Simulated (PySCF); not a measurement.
PySCF input for CH₂Li₂, SMILES [Li][CH2][Li], PBE0/def2-TZVPD. Coordinates come from a r2SCAN-D4/def2-TZVPD optimisation.

```python
import numpy as np
from pyscf import gto, scf, dft, lo
from pyscf.data import radii
from pyscf.prop.polarizability import rks as pol

mol = gto.M(
    atom='''
    C     0.00000000   -0.00000000   -0.33377367
    H     0.00000000    0.88652955   -0.99466165
    H     0.00000000   -0.88652954   -0.99466166
    Li   -1.66033592   -0.00000000    0.66532756
    Li    1.66033592   -0.00000000    0.66532756
    ''',
    basis='def2-TZVPD',
    charge=0,
    spin=0,
    symmetry=True,
    max_memory=1600,
    verbose=4,
)
mf = dft.RKS(mol, xc='pbe0').density_fit(auxbasis='def2-universal-jkfit')
mf.grids.level = 3
mf.conv_tol = 1e-10
mf.max_cycle = 100
mf.kernel()
mf.analyze()

# [left out here: the lines that compute and print the populations, bond orders and multipoles]
```

Log of the run:

```
PySCF version 2.14.0

[INPUT] verbose = 4
[INPUT] num. atoms = 5
[INPUT] num. electrons = 14
[INPUT] charge = 0
[INPUT] spin (= nelec alpha-beta = 2S) = 0
[INPUT] symmetry True subgroup None
[INPUT] Mole.unit = angstrom
[INPUT] Symbol           X                Y                Z      unit          X                Y                Z       unit  Magmom
[INPUT]  1 C      0.000000000000   0.000000000000  -0.333773670000 AA    0.000000000000   0.000000000000  -0.630740823891 Bohr   0.0
[INPUT]  2 H      0.000000000000   0.886529550000  -0.994661650000 AA    0.000000000000   1.675298050834  -1.879638105108 Bohr   0.0
[INPUT]  3 H      0.000000000000  -0.886529540000  -0.994661660000 AA    0.000000000000  -1.675298031937  -1.879638124005 Bohr   0.0
[INPUT]  4 Li    -1.660335920000   0.000000000000   0.665327560000 AA   -3.137580163578   0.000000000000   1.257286871525 Bohr   0.0
[INPUT]  5 Li     1.660335920000   0.000000000000   0.665327560000 AA    3.137580163578   0.000000000000   1.257286871525 Bohr   0.0

nuclear repulsion = 19.8368841398469
point group symmetry = C2v
symmetry origin: [0.00000000e+00 1.34980438e-09 4.04941312e-09]
symmetry axis x: [1. 0. 0.]
symmetry axis y: [ 0.00000000e+00 -1.00000000e+00 -2.89802737e-10]
symmetry axis z: [ 0.00000000e+00  2.89802627e-10 -1.00000000e+00]
num. orbitals of irrep A1 = 37
num. orbitals of irrep A2 = 10
num. orbitals of irrep B1 = 23
num. orbitals of irrep B2 = 19
number of shells = 41
number of NR pGTOs = 120
number of NR cGTOs = 89
basis = def2-TZVPD
ecp = {}


[settings echo left out]
init E= -54.0617506184907
HOMO (B1) = -0.284069062343345  LUMO (A1) = -0.0994930754593391  gap/eV = 5.02257
cycle= 1 E= -53.9871020312067  delta_E= 0.0746  |g|= 0.799  |ddm|= 1.75
HOMO (B1) = -0.0123231923519149  LUMO (A1) = 0.0149742917538145  gap/eV = 0.74280
cycle= 2 E= -52.1390068062618  delta_E= 1.85  |g|= 1.64  |ddm|= 2.97
HOMO (B1) = -0.221943637796714  LUMO (A1) = -0.0618128306466765  gap/eV = 4.35738
cycle= 3 E= -54.1432772058739  delta_E=   -2  |g|= 0.349  |ddm|= 2.91
HOMO (B1) = -0.11521838547808  LUMO (A1) = -0.0332198292010837  gap/eV = 2.23129
cycle= 4 E= -54.1947425806762  delta_E= -0.0515  |g|= 0.0455  |ddm|= 0.758
HOMO (B1) = -0.116363355642937  LUMO (A1) = -0.0315923862184633  gap/eV = 2.30674
cycle= 5 E= -54.1956366788613  delta_E= -0.000894  |g|= 0.0245  |ddm|= 0.203
HOMO (B1) = -0.119689014858344  LUMO (A1) = -0.034044315834624  gap/eV = 2.33051
cycle= 6 E= -54.1957810482576  delta_E= -0.000144  |g|= 0.0133  |ddm|= 0.0396
HOMO (B1) = -0.121566342909575  LUMO (A1) = -0.0348887959815123  gap/eV = 2.35862
cycle= 7 E= -54.1958296177768  delta_E= -4.86e-05  |g|= 0.00589  |ddm|= 0.0161
HOMO (B1) = -0.122777295663784  LUMO (A1) = -0.0354307936479792  gap/eV = 2.37682
cycle= 8 E= -54.1958414132376  delta_E= -1.18e-05  |g|= 0.000469  |ddm|= 0.012
HOMO (B1) = -0.12287116682493  LUMO (A1) = -0.035463968051765  gap/eV = 2.37847
cycle= 9 E= -54.1958414937757  delta_E= -8.05e-08  |g|= 1.32e-05  |ddm|= 0.00136
HOMO (B1) = -0.122863938972112  LUMO (A1) = -0.0354594428233597  gap/eV = 2.37840
cycle= 10 E= -54.1958414939609  delta_E= -1.85e-10  |g|= 2.65e-06  |ddm|= 0.00013
HOMO (B1) = -0.122863756833461  LUMO (A1) = -0.0354593767640381  gap/eV = 2.37839
cycle= 11 E= -54.1958414939711  delta_E= -1.01e-11  |g|= 3.5e-07  |ddm|= 3.07e-05
HOMO (B1) = -0.122863920756706  LUMO (A1) = -0.0354594203864593  gap/eV = 2.37840
Extra cycle  E= -54.1958414939707  delta_E= 3.84e-13  |g|= 5.95e-07  |ddm|= 2.63e-06
converged SCF energy = -54.1958414939707
**** SCF Summaries ****
Total Energy =                         -54.195841493970676
Nuclear Repulsion Energy =              19.836884139846912
One-electron Energy =                 -112.405719525052220
Two-electron Energy =                   38.372993891234621
Two-electron Coulomb Energy =           48.201014291101082
DFT Exchange-Correlation Energy =       -9.828020399866459
HOMO-LUMO gap [eV] =                     2.378397599460019
Wave-function symmetry = A1
occupancy for each irrep:     A1   A2   B1   B2
                               4    0    2    1
**** MO energy ****
MO #1 (A1 #1), energy= -10.0914718643955 occ= 2
MO #2 (A1 #2), energy= -1.96398583158654 occ= 2
MO #3 (B1 #1), energy= -1.96391967622975 occ= 2
MO #4 (A1 #3), energy= -0.541848832598212 occ= 2
MO #5 (B2 #1), energy= -0.293657649039745 occ= 2
MO #6 (A1 #4), energy= -0.181426692480038 occ= 2
MO #7 (B1 #2), energy= -0.122863920756706 occ= 2
MO #8 (A1 #5), energy= -0.0354594203864593 occ= 0
MO #9 (B1 #3), energy= -0.0202433527838104 occ= 0
MO #10 (A1 #6), energy= 0.0104185730043795 occ= 0
MO #11 (B2 #2), energy= 0.0113596874924227 occ= 0
MO #12 (A2 #1), energy= 0.0260807162549428 occ= 0
MO #13 (B1 #4), energy= 0.0321493794520435 occ= 0
MO #14 (A1 #7), energy= 0.0329145535670996 occ= 0
MO #15 (B1 #5), energy= 0.0475476168248274 occ= 0
MO #16 (A1 #8), energy= 0.0814625660073806 occ= 0
MO #17 (A1 #9), energy= 0.0849962433098626 occ= 0
MO #18 (B2 #3), energy= 0.0879170770668511 occ= 0
MO #19 (A2 #2), energy= 0.0996466537205914 occ= 0
MO #20 (B1 #6), energy= 0.113233803368522 occ= 0
MO #21 (B1 #7), energy= 0.136711311170612 occ= 0
MO #22 (A1 #10), energy= 0.140550350582604 occ= 0
MO #23 (B2 #4), energy= 0.155904697046176 occ= 0
MO #24 (A1 #11), energy= 0.174161754685286 occ= 0
MO #25 (A1 #12), energy= 0.19747814849406 occ= 0
MO #26 (B1 #8), energy= 0.213159789231432 occ= 0
MO #27 (B2 #5), energy= 0.249392129394849 occ= 0
MO #28 (A2 #3), energy= 0.270624048682026 occ= 0
MO #29 (A1 #13), energy= 0.291916158442252 occ= 0
MO #30 (B1 #9), energy= 0.295886403333912 occ= 0
MO #31 (A1 #14), energy= 0.327896019815584 occ= 0
MO #32 (B2 #6), energy= 0.331950706317977 occ= 0
MO #33 (B2 #7), energy= 0.340324885816947 occ= 0
MO #34 (A2 #4), energy= 0.344321599086865 occ= 0
MO #35 (A1 #15), energy= 0.349508081256927 occ= 0
MO #36 (B1 #10), energy= 0.363497533826645 occ= 0
MO #37 (A1 #16), energy= 0.377442919232763 occ= 0
MO #38 (B2 #8), energy= 0.475091362804533 occ= 0
MO #39 (A1 #17), energy= 0.518420110888183 occ= 0
MO #40 (B1 #11), energy= 0.545917073486414 occ= 0
MO #41 (A1 #18), energy= 0.583096410386482 occ= 0
MO #42 (B1 #12), energy= 0.615718140276575 occ= 0
MO #43 (B2 #9), energy= 0.672040135216244 occ= 0
MO #44 (A1 #19), energy= 0.680499737709138 occ= 0
MO #45 (A2 #5), energy= 0.742611678344986 occ= 0
MO #46 (B1 #13), energy= 0.752931868013293 occ= 0
MO #47 (A1 #20), energy= 0.77206762126151 occ= 0
MO #48 (B2 #10), energy= 0.812321197646445 occ= 0
MO #49 (A1 #21), energy= 0.824339055999275 occ= 0
MO #50 (A2 #6), energy= 0.965677900368016 occ= 0
MO #51 (A1 #22), energy= 0.977512027473018 occ= 0
MO #52 (B1 #14), energy= 1.06117812125673 occ= 0
MO #53 (B2 #11), energy= 1.11006308734467 occ= 0
MO #54 (A1 #23), energy= 1.13799923536943 occ= 0
MO #55 (A1 #24), energy= 1.59065607410104 occ= 0
MO #56 (B1 #15), energy= 1.62869872405415 occ= 0
MO #57 (B2 #12), energy= 1.74495363311557 occ= 0
MO #58 (A1 #25), energy= 1.81398574799716 occ= 0
MO #59 (B1 #16), energy= 1.89251292296702 occ= 0
MO #60 (A1 #26), energy= 1.90075078675261 occ= 0
MO #61 (B2 #13), energy= 1.94053348738455 occ= 0
MO #62 (A2 #7), energy= 1.97023486504246 occ= 0
MO #63 (B1 #17), energy= 2.09604240170515 occ= 0
MO #64 (A1 #27), energy= 2.30207400880389 occ= 0
MO #65 (B2 #14), energy= 2.46553562262207 occ= 0
MO #66 (A1 #28), energy= 2.48401611550218 occ= 0
MO #67 (B2 #15), energy= 2.71096046765817 occ= 0
MO #68 (B1 #18), energy= 2.86531726648904 occ= 0
MO #69 (A1 #29), energy= 2.9150436806904 occ= 0
MO #70 (A1 #30), energy= 3.16824668029912 occ= 0
MO #71 (B1 #19), energy= 3.23024163866068 occ= 0
MO #72 (B2 #16), energy= 3.25590180820103 occ= 0
MO #73 (A2 #8), energy= 3.28128151981659 occ= 0
MO #74 (A1 #31), energy= 3.29055510482231 occ= 0
MO #75 (A2 #9), energy= 3.34831761682303 occ= 0
MO #76 (B1 #20), energy= 3.49748246238393 occ= 0
MO #77 (A1 #32), energy= 3.64560271653789 occ= 0
MO #78 (B2 #17), energy= 3.64612481875572 occ= 0
MO #79 (B2 #18), energy= 4.38968052609907 occ= 0
MO #80 (A1 #33), energy= 4.49303530915734 occ= 0
MO #81 (B1 #21), energy= 5.93973760249438 occ= 0
MO #82 (B2 #19), energy= 5.9578941755447 occ= 0
MO #83 (A1 #34), energy= 5.96457021661266 occ= 0
MO #84 (A2 #10), energy= 5.98448049748518 occ= 0
MO #85 (A1 #35), energy= 6.13504361803723 occ= 0
MO #86 (B1 #22), energy= 6.14739518668674 occ= 0
MO #87 (A1 #36), energy= 14.4836710310648 occ= 0
MO #88 (B1 #23), energy= 14.5065688706488 occ= 0
MO #89 (A1 #37), energy= 22.1864865255078 occ= 0
 ** Mulliken pop on meta-lowdin orthogonal AOs  **
 ** Mulliken pop  **
pop of  0 C 1s            1.99991
pop of  0 C 2s            1.29430
pop of  0 C 3s            0.00334
pop of  0 C 4s            0.00249
pop of  0 C 5s            0.00288
pop of  0 C 6s            0.00143
pop of  0 C 2px           1.46325
pop of  0 C 2py           1.08096
pop of  0 C 2pz           1.34705
pop of  0 C 3px           0.02806
pop of  0 C 3py           0.00021
pop of  0 C 3pz           0.02230
pop of  0 C 4px           0.00018
pop of  0 C 4py           0.00098
pop of  0 C 4pz           0.00215
pop of  0 C 3dxy          0.00000
pop of  0 C 3dyz          0.00080
pop of  0 C 3dz^2         0.00036
pop of  0 C 3dxz          0.00065
pop of  0 C 3dx2-y2       0.00023
pop of  0 C 4dxy          0.00000
pop of  0 C 4dyz          0.00071
pop of  0 C 4dz^2         0.00275
pop of  0 C 4dxz          0.00149
pop of  0 C 4dx2-y2       0.00083
pop of  0 C 5dxy          0.00000
pop of  0 C 5dyz          0.00009
pop of  0 C 5dz^2         0.00395
pop of  0 C 5dxz          0.00548
pop of  0 C 5dx2-y2       0.00179
pop of  0 C 4f-3          0.00001
pop of  0 C 4f-2          0.00000
pop of  0 C 4f-1          0.00001
pop of  0 C 4f+0          0.00005
pop of  0 C 4f+1          0.00000
pop of  0 C 4f+2          0.00065
pop of  0 C 4f+3          0.00004
pop of  1 H 1s            0.91819
pop of  1 H 2s            0.00090
pop of  1 H 3s            0.00147
pop of  1 H 2px           0.00585
pop of  1 H 2py           0.00017
pop of  1 H 2pz           0.00297
pop of  1 H 3px           0.00561
pop of  1 H 3py           0.00019
pop of  1 H 3pz           0.00363
pop of  2 H 1s            0.91819
pop of  2 H 2s            0.00090
pop of  2 H 3s            0.00147
pop of  2 H 2px           0.00585
pop of  2 H 2py           0.00017
pop of  2 H 2pz           0.00297
pop of  2 H 3px           0.00561
pop of  2 H 3py           0.00019
pop of  2 H 3pz           0.00363
pop of  3 Li 1s           1.99904
pop of  3 Li 2s           0.37088
pop of  3 Li 3s           0.00039
pop of  3 Li 4s           0.00069
pop of  3 Li 5s           0.00010
pop of  3 Li 2px          0.01776
pop of  3 Li 2py          0.00143
pop of  3 Li 2pz          0.02124
pop of  3 Li 3px          0.00754
pop of  3 Li 3py          0.00022
pop of  3 Li 3pz          0.00474
pop of  3 Li 4px          0.00095
pop of  3 Li 4py          0.00000
pop of  3 Li 4pz          0.00059
pop of  3 Li 5px          0.00047
pop of  3 Li 5py          0.00013
pop of  3 Li 5pz          0.00019
pop of  4 Li 1s           1.99904
pop of  4 Li 2s           0.37088
pop of  4 Li 3s           0.00039
pop of  4 Li 4s           0.00069
pop of  4 Li 5s           0.00010
pop of  4 Li 2px          0.01776
pop of  4 Li 2py          0.00143
pop of  4 Li 2pz          0.02124
pop of  4 Li 3px          0.00754
pop of  4 Li 3py          0.00022
pop of  4 Li 3pz          0.00474
pop of  4 Li 4px          0.00095
pop of  4 Li 4py          0.00000
pop of  4 Li 4pz          0.00059
pop of  4 Li 5px          0.00047
pop of  4 Li 5py          0.00013
pop of  4 Li 5pz          0.00019
 [note: PySCF takes these on meta-Lowdin orbitals]
 ** Mulliken atomic charges  **
charge of    0C =     -1.26936
charge of    1H =      0.06103
charge of    2H =      0.06103
charge of    3Li =      0.57365
charge of    4Li =      0.57365
Dipole moment(X, Y, Z, Debye): -0.00000,  0.00000,  5.15509
Mulliken charges [-1.8469  0.3051  0.3051  0.6183  0.6183] spin [0. 0. 0. 0. 0.]
lowdin charges [-0.6355 -0.2355 -0.2355  0.5533  0.5533] spin [0. 0. 0. 0. 0.]
meta_lowdin charges [-1.2694  0.061   0.061   0.5737  0.5737] spin [0. 0. 0. 0. 0.]
IAO charges [-1.4674  0.0977  0.0977  0.636   0.636 ] spin [0. 0. 0. 0. 0.]
bond order C1-H2: Mayer 1.114, Wiberg (Lowdin) 1.345
bond order C1-H3: Mayer 1.114, Wiberg (Lowdin) 1.345
bond order H2-H3: Mayer 0.071, Wiberg (Lowdin) 0.234
bond order C1-Li4: Mayer 0.597, Wiberg (Lowdin) 0.657
bond order H2-Li4: Mayer 0.016, Wiberg (Lowdin) 0.108
bond order H3-Li4: Mayer 0.016, Wiberg (Lowdin) 0.108
bond order C1-Li5: Mayer 0.597, Wiberg (Lowdin) 0.657
bond order H2-Li5: Mayer 0.016, Wiberg (Lowdin) 0.108
bond order H3-Li5: Mayer 0.016, Wiberg (Lowdin) 0.108
dipole / D [-0.      0.      5.1551] traceless quadrupole (Buckingham) / D A [[15.3682  0.     -0.    ]
 [ 0.     -9.4272 -0.    ]
 [-0.     -0.     -5.9411]]
ESP charges [-2.2109  0.3675  0.3675  0.7379  0.7379]
Isotropic polarizability 109.455668249
Polarizability anisotropy 124.425771399
```

The calculation finished and met its thresholds.

Cost: about 5 core-seconds (a rough figure).
